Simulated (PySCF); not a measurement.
**C₆ coefficients of unlike pairs at PBE0**

Calculated with PySCF 2.14 from the dipole response of each species, C₆(A,B) = (3/π) ∫ α_A(iu) α_B(iu) du, in atomic units, from isotropic polarisabilities. For ions this is the dispersion term alone; charge-induced terms of lower order in 1/R come first.

```tsv
species	configuration	basis	relativity	α (bohr³)	C₆ (like pair)
As²⁺	[Ar] 3d10 4s2 4p1 (2P)	def2-TZVPPD (7s5p5d1f)	none	10.73	46.51
Rn²⁺	[Xe] 4f14 5d10 6s2 6p4 (3P)	aug-cc-pVQZ-PP with ECP60MDF (7s7p5d3f2g)	core potential	15.32	128.9
Ir⁺	[Xe] 4f14 5d7 6s1 (5F)	aug-cc-pVTZ-PP with ECP60MDF (6s6p5d3f2g)	core potential	25.40	206.1
C²⁺	[He] 2s2 (1S)	aug-cc-pwCVQZ (9s8p6d4f2g)	none	4.277	6.617
```

Task: Estimate C₆ for C²⁺ with Ir⁺.

Result: The integral gives 36.79. The combination rule 2 C_A C_B / (C_A α_B/α_A + C_B α_A/α_B) gives 36.86 and the geometric mean 36.93.

No spin-orbit coupling is included, so Rn²⁺, close to jj coupling, stand for model states.

The other pairs:

```csv
pair,C₆
"C²⁺, Rn²⁺",28.57
"Ir⁺, As²⁺",97.43
"Rn²⁺, As²⁺",76.33
"C²⁺, As²⁺",17.52
"Ir⁺, Rn²⁺",160.1
```
